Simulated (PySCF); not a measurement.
# Vertical ionisation of several complexes

Computed with PySCF 2.14.0, PBE0, def2-SVP on the ligands and scalar-relativistic core potentials on the metal (def2; Stuttgart 1997 for actinides; CRENBL for Ra), no spin-orbit coupling, vacuum. One electron is taken off at the relaxed geometry; the lower of the one or two spin states computed is given. Charges are Mulliken's.

| compound | state | point group | M–first ligand (Å) | ionisation energy (eV) | −ε(HOMO) (eV) | state after | change of charge on M (e) | spin on M after (e) |
| --- | --- | --- | --- | --- | --- | --- | --- | --- |
| Hg(CO3) | singlet | Cs | 2.205 | 9.85 | 7.97 | doublet | 0.57 | 0.29 |
| LaF3(H2O) | singlet | Cs | 2.157 | 11.24 | 8.98 | doublet | 0.32 | -0.05 |
| LaOCl | singlet | Cs | 1.930 | 8.82 | 6.83 | doublet | 0.52 | 0.02 |
| Tl(OH)3 | singlet | C3h | 2.075 | 10.56 | 8.35 | doublet | 0.23 | -0.09 |
| Y(SH)3(NH3) | singlet | C1 | 2.576 | 8.66 | 6.96 | doublet | 0.19 | -0.07 |

Task: What follows for compound TlH3(NH3), state singlet, point group C3v, M–first ligand (Å) 1.752?

Result: ionisation energy (eV): 9.37, −ε(HOMO) (eV): 7.17, state after: doublet, change of charge on M (e): 0.31, spin on M after (e): 0.19.

One start shape was tried for each compound. Distances are means of the shortest metal–ligand contacts. Open shells may have lower solutions than those found. Not shown here to be minima: Y(SH)3(NH3). Where the spin on M lies well between 0 and 1 the hole is shared, which such functionals overdo.

Time and hardware: 18 timed runs behind this (inputs of 3 to 11 atoms) needed 2.4 s to 5.3 min of wall time each (median 12 s), on 2 threads of various Arm Neoverse and Intel Xeon processors. The hosts were shared, so the times are rough.
